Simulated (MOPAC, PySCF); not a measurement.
[Ti(CH3)4], neutral singlet in the gas phase. 

Z-matrix (Å, degrees):
```
Ti
C 1 2.0792
H 2 1.1083 1 110.07
H 2 1.1083 3 109.03 1 120.66
H 2 1.1084 3 109.00 4 118.86
C 1 2.0792 2 109.67 3 -29.24
H 6 1.1084 1 109.98 2 -147.07
H 6 1.1084 7 109.00 1 120.56
H 6 1.1084 7 108.99 8 118.85
C 1 2.0793 2 109.47 3 -149.63
H 10 1.1082 1 110.12 2 -29.52
H 10 1.1084 11 109.02 1 120.51
H 10 1.1084 11 109.02 12 118.85
C 1 2.0795 2 109.29 3 90.77
H 14 1.1083 1 109.95 2 87.05
H 14 1.1083 15 109.03 1 -120.59
H 14 1.1084 15 109.02 16 -118.89
```
Charge 0, spin multiplicity 1.

All levels are single points at this geometry (TPSS-D3(BJ)/def2-SVP); Pople sets use spherical d functions. Orbital energies aren't observables, and empty levels follow the basis.

| level | HOMO (eV) | LUMO (eV) | gap (eV) | dipole (D) | vertical IE, Delta-SCF (eV) |
|---|---|---|---|---|---|
| B3LYP-D3(BJ)/def2-TZVP in PySCF | -7.28 | -1.69 | 5.59 | 0.01 | – |
| TPSSh-D3(BJ)/def2-TZVP in PySCF | -6.78 | -2.03 | 4.75 | 0.01 | – |
| B3LYP/3-21G in PySCF | -7.08 | -1.24 | 5.84 | 0.01 | – |
| B3LYP/6-311+G** (LANL2DZ on Ti) in PySCF | -7.39 | -1.83 | 5.56 | 0.01 | – |
| B3LYP/LANL2DZ in PySCF | -7.22 | -1.59 | 5.64 | 0.01 | – |
| BP86/6-31G* (LANL2DZ on Ti) in PySCF | -6.08 | -2.59 | 3.49 | 0.01 | – |
| M06-2X/6-31G* (LANL2DZ on Ti) in PySCF | -8.69 | -0.35 | 8.34 | 0.01 | – |
| PBE/6-31G* (LANL2DZ on Ti) in PySCF | -5.98 | -2.51 | 3.47 | 0.01 | – |
| SVWN5/6-31G* (LANL2DZ on Ti) in PySCF | -6.03 | -2.70 | 3.33 | 0.01 | – |
| HF/3-21G in PySCF | -10.84 | 1.97 | 12.81 | 0.01 | – |
| HF/6-31G* (LANL2DZ on Ti) in PySCF | -10.84 | 1.24 | 12.08 | 0.01 | 8.54 |
| HF/STO-3G in PySCF | -9.41 | 7.19 | 16.60 | 0.03 | – |
| PM6 in MOPAC | -8.42 | -1.03 | 7.39 | 0.02 | – |
